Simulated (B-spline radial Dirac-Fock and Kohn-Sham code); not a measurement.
Electron momentum distribution of Es²¹⁺: Compton profiles

System: the Es²¹⁺ ion in the configuration [Xe] 4f14 5d10.

Input of the calculation (task.json; shells as n, l, electrons):

```json
{"items": [{
  "Z": 99,
  "q": 21,
  "cfg": [[1, 0, 2], [2, 0, 2], [2, 1, 6], [3, 0, 2], [3, 1, 6], [3, 2, 10], [4, 0, 2], [4, 1, 6], [4, 2, 10], [4, 3, 14], [5, 0, 2], [5, 1, 6], [5, 2, 10]],
  "A": 252,
  "rrms": 5.8505,
  "do": ["scatter"],
  "s": [0.0, 0.04, 0.05, 0.07, 0.08, 0.1, 0.13, 0.16, 0.2, 0.25, 0.31, 0.38, 0.48, 0.59, 0.74, 0.92, 1.15, 1.43, 1.79, 2.23, 2.78, 3.46, 4.32],
  "pz": [0, 0.1, 0.2, 0.3, 0.4, 0.5, 0.6, 0.8, 1.0, 1.2, 1.4, 1.6, 1.8, 2.0, 2.5, 3.0, 4.0, 5.0, 7.0, 10.0, 15.0, 20.0, 30.0, 40.0, 60.0, 100.0],
  "hv_scatter": [2000, 5000, 10000, 17479.3, 50000, 100000, 500000, 1000000]
}]}
```

Run with: `python xray_run.py task.json out`

The computed values come from a B-spline atomic structure program: the impulse approximation on relativistic Hartree-Fock (Dirac-Fock) wave functions, averaged over the configuration. pz is in atomic units of momentum; subshell profiles are per electron, for a selection of subshells; open shells are spread over both j values by their weights.

| pz | J total | J 4d3/2 | J 5s1/2 | J 5p1/2 | J 5d5/2 |
| --- | --- | --- | --- | --- | --- |
| 1.8 | 4.347 | 0.0520 | 0.0983 | 0.114 | 0.110 |
| 2 | 4.252 | 0.0520 | 0.0844 | 0.109 | 0.109 |
| 2.5 | 3.963 | 0.0519 | 0.0556 | 0.0930 | 0.100 |
| 3 | 3.621 | 0.0516 | 0.0369 | 0.0737 | 0.0868 |
| 4 | 2.926 | 0.0503 | 0.0239 | 0.0377 | 0.0522 |
| 5 | 2.398 | 0.0474 | 0.0233 | 0.0176 | 0.0241 |
| 7 | 1.808 | 0.0364 | 0.0140 | 0.0111 | 0.00700 |
| 10 | 1.192 | 0.0165 | 0.00346 | 0.00637 | 0.00562 |
| 15 | 0.5979 | 0.00305 | 0.00231 | 0.00120 | 0.00102 |
| 20 | 0.3468 | 0.00219 | 0.000577 | 0.00102 | 0.000507 |
| 30 | 0.1434 | 0.00129 | 0.000284 | 0.000175 | 0.000307 |
| 40 | 0.07016 | 0.000429 | 0.000121 | 6.71e-05 | 9.61e-05 |
| 60 | 0.02338 | 4.41e-05 | 1.15e-05 | 4.75e-05 | 8.44e-06 |
| 100 | 0.005788 | 1.27e-06 | 7.41e-06 | 8.64e-06 | < 1e-6 |

**Question.** What is the peak value J(0), and which subshell contributes most to it?

**Answer.** J(0) = 4.710. The 5d5/2 subshell gives the largest part, 14 %.

Mean momentum ⟨p⟩ by subshell (a.u.): 1s1/2 129, 2s1/2 45.8, 2p1/2 59.0, 2p3/2 45.1, 3s1/2 22.4, 3p1/2 26.6, 3p3/2 22.4, 3d3/2 26.9, 3d5/2 25.7, 4s1/2 12.1, 4p1/2 13.6, 4p3/2 11.9, 4d3/2 13.5, 4d5/2 13.0, 4f5/2 14.3, 4f7/2 14.1, 5s1/2 6.41, 5p1/2 6.96, 5p3/2 6.28, 5d3/2 6.67, 5d5/2 6.47.
